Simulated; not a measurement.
Species: the neptunium ion Np56+. Configuration: [Kr] 4d1 (the NIST ground configuration).

Method: scalar-relativistic Kohn-Sham, LDA (Slater exchange, Perdew-Wang correlation), spin-polarised, spherical densities, finite nucleus; open shells are filled with parallel spins first (spin-orbit coupling, left out, can overturn this in heavy ions); Fermi nuclear charge, rms radius 5.7436 fm; computed with a radial shooting solver on a logarithmic mesh with Libxc functionals.

Energy parts (Ry):
| part | energy |
|---|---|
| total | -52578.9235 |
| kinetic | 62853.8724 |
| electron-nucleus | -124306.7480 |
| Hartree | 9552.0008 |
| exchange-correlation | -678.0487 |

Orbitals (lengths in bohr, moments of r in powers of bohr; r(max) is where P^2 peaks):
\begin{tabular}{lrrrr}
orbital & occ. & eigenvalue (Ry) & <r^2> & r(max) \\ \hline
1s up & 1 & -8971.740 & 0.0002544 & 0.007980 \\
1s down & 1 & -8971.735 & 0.0002544 & 0.007980 \\
2s up & 1 & -1870.996 & 0.003786 & 0.04753 \\
2s down & 1 & -1870.880 & 0.003786 & 0.04753 \\
2p up & 3 & -1589.846 & 0.003397 & 0.04070 \\
2p down & 3 & -1589.743 & 0.003397 & 0.04070 \\
3s up & 1 & -636.4981 & 0.02367 & 0.1338 \\
3s down & 1 & -636.4146 & 0.02366 & 0.1338 \\
3p up & 3 & -557.9255 & 0.02520 & 0.1364 \\
3p down & 3 & -557.8349 & 0.02519 & 0.1364 \\
3d up & 5 & -492.9544 & 0.02074 & 0.1111 \\
3d down & 5 & -492.8426 & 0.02073 & 0.1111 \\
4s up & 1 & -300.8196 & 0.09311 & 0.2837 \\
4s down & 1 & -300.5170 & 0.09312 & 0.2837 \\
4p up & 3 & -271.7850 & 0.1027 & 0.2980 \\
4p down & 3 & -271.4870 & 0.1027 & 0.2979 \\
4d up & 1 & -245.9738 & 0.1015 & 0.2917 \\
4d down & 0 & -245.6746 & 0.1016 & 0.2917 \\
5s up & 0 & -174.2999 & 0.2656 & 0.5036 \\
5s down & 0 & -174.1441 & 0.2659 & 0.5038 \\
5p up & 0 & -160.8674 & 0.2929 & 0.5304 \\
5p down & 0 & -160.7257 & 0.2933 & 0.5307 \\
\end{tabular}

The highest occupied level is 4d up at -3346.6 eV. Spin moment in Bohr magnetons: 1. For comparison, the ionisation energy in NIST's Atomic Spectra Database is 3413 eV (theoretical). In exact Kohn-Sham theory the highest level is minus the ionisation energy; the functional's error, spin-orbit coupling or QED terms that a run lacks, the filling of open shells and the uncertainty of a tabulated value can all part the two. The density falls to 0.001 e/bohr^3 at r = 0.80 bohr. The spin density at the nucleus is -45.99 e/bohr^3 (1s -6.56, 2s -28.76, 3s -12.30, 4s 1.62). The electron density at the nucleus is 7.437e+06 e/bohr^3 (large components only).

Cost: the calculation behind this took 0.16 s of wall time on one thread (processor not recorded).
